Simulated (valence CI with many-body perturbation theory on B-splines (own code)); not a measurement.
E1 transitions of Md85+

Level of theory: valence CI with perturbative core correlation (CI+MBPT): six valence electrons over a frozen Dirac-Fock core [Ne], a basis of 9 s, 9 p, 8 d, 6 f, 3 g, 1 h functions for each j, with the one-electron correlation potential Σ1, the two-electron term Σ2, the three-electron term Σ3, Breit, model QED; selected CI, second order for the rest, scaled by the run's own slope (own B-spline code, finite nucleus).

No measured spectrum was set against this ion. As an estimate, large intervals hold to a few tenths of a per cent, small ones and those within an open d or f shell to about a per cent. Among the levels kept, up to 1400 cm⁻¹ of a level comes from second order outside the variational space, and about a tenth of that is noise between levels of different J, which matters for small intervals.

Lines 151 to 198 of 198 in falling wavelength, among levels below 2410.9 eV, chosen from the strongest by gf and those to the six lowest levels. Wavelengths and rates use the calculated energies. Electric multipoles are in the length gauge with retardation, E1 and E2 with the static RPA response of the core. Weak lines are less certain than strong ones. Lines between different terms over intervals too small for the method are left out, as are lines whose strength nearly cancels. The highest levels of a list are the least certain.

Levels are named by their leading jj configuration (3d3/2^4 stands for four electrons in 3d with j = 3/2), which in mixed levels can hold well under half, so a name can repeat and another be missing. Letters in brackets count levels of one name in rising energy.

```tsv
λ vac (Å)	Upper	Lower	A (s⁻¹)	log gf	Branch %
6.334	(3s 3p1/2^2 3p3/2^2 3d3/2) J=4	(3s^2 3p1/2^2 3p3/2 3d3/2) J=3	7.88e+12	-0.37	97.1
6.329	(3s^2 3p1/2 3p3/2^2 3d3/2) J=1 [a]	(3s^2 3p1/2^2 3p3/2^2) J=0	1.71e+12	-1.51	33.5
6.310	(3s 3p1/2^2 3p3/2^2 3d3/2) J=3 [a]	(3s^2 3p1/2^2 3p3/2 3d3/2) J=2	7.20e+12	-0.52	92.2
6.288	(3s 3p1/2^2 3p3/2^3) J=2	(3s^2 3p1/2^2 3p3/2^2) J=2	1.24e+13	-0.43	99.4
6.275	(3s 3p1/2^2 3p3/2^2 3d3/2) J=1 [b]	(3s^2 3p1/2^2 3p3/2 3d3/2) J=0	2.12e+11	-2.43	1.9
6.274	(3s 3p1/2^2 3p3/2^2 3d3/2) J=1 [b]	(3s^2 3p1/2^2 3p3/2 3d3/2) J=1	4.63e+11	-2.09	4.1
6.258	(3s^2 3p1/2 3p3/2 3d3/2^2) J=2	(3s^2 3p1/2^2 3p3/2 3d3/2) J=1	1.18e+12	-1.46	27.8
6.256	(3s^2 3p1/2 3p3/2 3d3/2^2) J=2	(3s^2 3p1/2^2 3p3/2 3d3/2) J=3	2.38e+11	-2.16	5.6
6.251	(3s^2 3p1/2 3p3/2^2 3d3/2) J=1 [b]	(3s^2 3p1/2^2 3p3/2^2) J=0	3.82e+12	-1.17	41.7
6.234	(3s^2 3p1/2 3p3/2^2 3d3/2) J=1 [a]	(3s^2 3p1/2^2 3p3/2^2) J=2	3.33e+12	-1.23	65.2
6.230	(3s 3p1/2^2 3p3/2^2 3d3/2) J=1 [b]	(3s^2 3p1/2^2 3p3/2 3d3/2) J=2	1.04e+13	-0.74	92.6
6.224	(3s^2 3p1/2 3p3/2 3d3/2^2) J=1	(3s^2 3p1/2^2 3p3/2 3d3/2) J=0	1.40e+12	-1.61	27.3
6.222	(3s^2 3p1/2 3p3/2 3d3/2^2) J=1	(3s^2 3p1/2^2 3p3/2 3d3/2) J=1	5.82e+11	-1.99	11.3
6.220	(3s 3p1/2^2 3p3/2^2 3d3/2) J=0	(3s^2 3p1/2^2 3p3/2 3d3/2) J=1	1.25e+13	-1.14	97.9
6.215	(3s 3p1/2^2 3p3/2^2 3d3/2) J=3 [b]	(3s^2 3p1/2^2 3p3/2 3d3/2) J=3	8.59e+12	-0.46	65.8
6.214	(3s^2 3p1/2 3p3/2 3d3/2^2) J=2	(3s^2 3p1/2^2 3p3/2 3d3/2) J=2	2.71e+12	-1.10	64.0
6.195	(3s^2 3p1/2 3p3/2^2 3d3/2) J=2 [a]	(3s^2 3p1/2^2 3p3/2^2) J=2	4.73e+10	-2.87	46.9
6.183	(3s 3p1/2^2 3p3/2^2 3d3/2) J=2 [b]	(3s^2 3p1/2^2 3p3/2 3d3/2) J=1	6.34e+11	-1.74	4.6
6.181	(3s 3p1/2^2 3p3/2^2 3d3/2) J=2 [b]	(3s^2 3p1/2^2 3p3/2 3d3/2) J=3	1.28e+13	-0.44	92.3
6.179	(3s^2 3p1/2 3p3/2 3d3/2^2) J=1	(3s^2 3p1/2^2 3p3/2 3d3/2) J=2	3.01e+12	-1.29	58.6
6.174	(3s 3p1/2^2 3p3/2^2 3d3/2) J=3 [b]	(3s^2 3p1/2^2 3p3/2 3d3/2) J=2	4.29e+12	-0.77	32.8
6.163	(3s^2 3p1/2 3p3/2^2 3d3/2) J=3 [a]	(3s^2 3p1/2^2 3p3/2^2) J=2	7.40e+11	-1.53	94.3
6.159	(3s^2 3p1/2 3p3/2^2 3d3/2) J=1 [b]	(3s^2 3p1/2^2 3p3/2^2) J=2	5.21e+12	-1.05	56.9
6.141	(3s^2 3p1/2 3p3/2 3d3/2^2) J=3	(3s^2 3p1/2^2 3p3/2 3d3/2) J=3	6.06e+12	-0.62	14.3
6.141	(3s 3p1/2^2 3p3/2^2 3d3/2) J=2 [b]	(3s^2 3p1/2^2 3p3/2 3d3/2) J=2	2.00e+11	-2.25	1.4
6.139	(3s^2 3p1/2 3p3/2 3d3/2^2) J=4	(3s^2 3p1/2^2 3p3/2 3d3/2) J=3	1.68e+13	-0.07	99.8
6.106	(3s 3p1/2^2 3p3/2^2 3d3/2) J=1 [c]	(3s^2 3p1/2^2 3p3/2 3d3/2) J=0	2.91e+13	-0.31	53.5
6.105	(3s 3p1/2^2 3p3/2^2 3d3/2) J=1 [c]	(3s^2 3p1/2^2 3p3/2 3d3/2) J=1	2.38e+13	-0.40	43.7
6.101	(3s^2 3p1/2 3p3/2 3d3/2^2) J=3	(3s^2 3p1/2^2 3p3/2 3d3/2) J=2	3.64e+13	0.15	85.6
6.087	(3s 3p1/2^2 3p3/2^2 3d3/2) J=2 [c]	(3s^2 3p1/2^2 3p3/2 3d3/2) J=1	3.71e+13	0.01	50.4
6.085	(3s 3p1/2^2 3p3/2^2 3d3/2) J=2 [c]	(3s^2 3p1/2^2 3p3/2 3d3/2) J=3	5.62e+11	-1.81	0.8
6.066	(3s^2 3p1/2 3p3/2^2 3d3/2) J=2 [b]	(3s^2 3p1/2^2 3p3/2^2) J=2	2.74e+12	-1.12	98.7
6.063	(3s 3p1/2^2 3p3/2^2 3d3/2) J=1 [c]	(3s^2 3p1/2^2 3p3/2 3d3/2) J=2	1.43e+12	-1.63	2.6
6.045	(3s 3p1/2^2 3p3/2^2 3d3/2) J=2 [c]	(3s^2 3p1/2^2 3p3/2 3d3/2) J=2	3.58e+13	-0.01	48.6
6.010	(3s^2 3p1/2 3p3/2^2 3d3/2) J=1 [c]	(3s^2 3p1/2^2 3p3/2^2) J=0	7.69e+12	-0.90	12.3
6.001	(3s^2 3p1/2 3p3/2^2 3d3/2) J=3 [b]	(3s^2 3p1/2^2 3p3/2^2) J=2	4.61e+13	0.24	99.9
5.955	(3s^2 3p1/2 3p3/2^2 3d3/2) J=2 [c]	(3s^2 3p1/2^2 3p3/2^2) J=2	7.63e+13	0.31	100.0
5.948	(3s^2 3p1/2 3p3/2^2 3d3/2) J=1 [d]	(3s^2 3p1/2^2 3p3/2^2) J=0	6.40e+13	0.01	51.8
5.924	(3s^2 3p1/2 3p3/2^2 3d3/2) J=1 [c]	(3s^2 3p1/2^2 3p3/2^2) J=2	5.47e+13	-0.06	87.6
5.864	(3s^2 3p1/2 3p3/2^2 3d3/2) J=1 [d]	(3s^2 3p1/2^2 3p3/2^2) J=2	5.94e+13	-0.04	48.1
5.313	(3s^2 3p1/2 3p3/2^2 3d5/2) J=1 [a]	(3s^2 3p1/2^2 3p3/2^2) J=0	5.53e+10	-3.15	6.8
5.304	(3s^2 3p1/2 3p3/2^2 3d5/2) J=3 [a]	(3s^2 3p1/2^2 3p3/2^2) J=2	9.07e+09	-3.57	18.1
5.246	(3s^2 3p1/2 3p3/2^2 3d5/2) J=1 [a]	(3s^2 3p1/2^2 3p3/2^2) J=2	9.89e+09	-3.91	1.2
5.222	(3s^2 3p1/2 3p3/2^2 3d5/2) J=1 [b]	(3s^2 3p1/2^2 3p3/2^2) J=0	4.10e+10	-3.30	1.1
5.192	(3s^2 3p1/2 3p3/2^2 3d5/2) J=2 [a]	(3s^2 3p1/2^2 3p3/2^2) J=2	3.45e+08	-5.16	0.3
5.172	(3s^2 3p1/2 3p3/2^2 3d5/2) J=3 [b]	(3s^2 3p1/2^2 3p3/2^2) J=2	5.75e+07	-5.79	0.2
5.161	(3s^2 3p1/2 3p3/2^2 3d5/2) J=2 [b]	(3s^2 3p1/2^2 3p3/2^2) J=2	4.54e+09	-4.04	0.2
5.157	(3s^2 3p1/2 3p3/2^2 3d5/2) J=1 [b]	(3s^2 3p1/2^2 3p3/2^2) J=2	6.54e+11	-2.11	18.2
```

**Question.** How does gf follow from A for the line at 5.948 Å?

**Answer.** gf = 1.4992 × (2J+1)_upper × A / σ², with σ = 16813668 cm⁻¹ and 2J+1 = 3: gf = 1.02.

Timing: the calculation behind this took 7.6 min of wall time on one thread of Intel Xeon at 2.3 GHz. The host was shared, so the time is rough.
